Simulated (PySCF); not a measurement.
## Dipole polarisabilities along group 16

Calculated with PySCF 2.14 for the ground configurations, without spin-orbit coupling: coupled response for Hartree-Fock and DFT. Mean α in bohr³, C₆ of like pairs in atomic units.

```json
{"species": "O [He] 2s2 2p4 (aug-cc-pVQZ with one added diffuse shell each of s, p, d, f, g type, non-relativistic)", "α UHF": "4.788", "α PBE": "5.991", "α PBE0": "5.493", "α recommended (Schwerdtfeger and Nagle)": "5.3 ± 0.2", "C₆ UHF": "13.91", "C₆ PBE": "18.09", "C₆ PBE0": "16.39"}
{"species": "S [Ne] 3s2 3p4 (aug-cc-pV(Q+d)Z with one added diffuse shell each of s, p, d, f, g type, non-relativistic)", "α UHF": "19.16", "α PBE": "21.14", "α PBE0": "20.16", "α recommended (Schwerdtfeger and Nagle)": "19.4 ± 0.1", "C₆ UHF": "130.2", "C₆ PBE": "145.6", "C₆ PBE0": "137.8"}
{"species": "Se [Ar] 3d10 4s2 4p4 (aug-cc-pVQZ-PP with one added diffuse shell each of s, p, d, f, g type with ECP10MDF, ECP)", "α UHF": "25.22", "α PBE": "28.27", "α PBE0": "26.79", "α recommended (Schwerdtfeger and Nagle)": "28.9 ± 1", "C₆ UHF": "207.7", "C₆ PBE": "236.6", "C₆ PBE0": "222.5"}
{"species": "Te [Kr] 4d10 5s2 5p4 (aug-cc-pVQZ-PP with one added diffuse shell each of s, p, d, f, g type with ECP28MDF, ECP)", "α UHF": "38.19", "α PBE": "41.56", "α PBE0": "39.67", "α recommended (Schwerdtfeger and Nagle)": "38 ± 4", "C₆ UHF": "415.3", "C₆ PBE": "455.3", "C₆ PBE0": "432.1"}
{"species": "Po [Xe] 4f14 5d10 6s2 6p4 (aug-cc-pVQZ-PP with one added diffuse shell each of s, p, d, f, g type with ECP60MDF, ECP)", "α UHF": "44.83", "α PBE": "49.37", "α PBE0": "46.94", "α recommended (Schwerdtfeger and Nagle)": "44 ± 4", "C₆ UHF": "546.2", "C₆ PBE": "607.6", "C₆ PBE0": "574.3"}
```

Hartree-Fock lacks correlation. All values carry a basis error, and heavy open shells lack spin-orbit coupling.

Of two of the runs behind this (PySCF), the shorter needed 70 s of wall time and the longer 71 s, on one thread of Arm Neoverse N1. The hosts were shared with other jobs, which can slow a run. Work shared with other runs, such as the integrals, isn't counted.
